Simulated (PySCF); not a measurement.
From one molecule to another.

First species: C7H13OPS.
InChI=1S/C7H13OPS/c1-6-4-9(3,10)5-7(6)8-2/h4-5H2,1-3H3/t9-/m1/s1

Second species: 3,3-dimethylpentane, C₇H₁₆.
InChI=1S/C7H16/c1-5-7(3,4)6-2/h5-6H2,1-4H3

Levels: PBE0/pcSseg-1 for HOMO energy, LUMO energy and HOMO–LUMO gap. Geometries: GFN2-xTB. All species are isolated and taken at one optimised geometry, non-relativistic unless stated; the electronic structure was computed with PySCF and density fitting.

Dipoles, sizes and rotational constants follow the conformer. The torsions of the flexible species, by atom-mapped SMILES:
- `[CH3:1][CH2:2][C:3]([CH3:4])([CH3:5])[CH2:6][CH3:7]`: C1–C2–C3–C4 64°, C2–C3–C6–C7 -57°

The conformers of `COC1=C(C)C[P@@](C)(=S)C1` aren't listed.

Values for the first species:

| Quantity | Value |
| --- | --- |
| HOMO energy | -6.37 eV |
| LUMO energy | 0.40 eV |
| HOMO–LUMO gap | 6.77 eV |

(1) Estimate the same properties for the second species, and the change in each.

## Answers

(1) 
| property | first | second | second less first |
| --- | --- | --- | --- |
| HOMO energy | -6.37 eV | -8.54 eV | -2.17 eV |
| LUMO energy | 0.40 eV | 1.37 eV | +0.97 eV |
| HOMO–LUMO gap | 6.77 eV | 9.91 eV | +3.14 eV |

Time and hardware: of two timed runs behind this (PBE0/pcSseg-1 NMR shielding; inputs of 23 atoms), the shorter took 32 s of wall time and the longer 2.9 min, on one thread (processor not recorded).
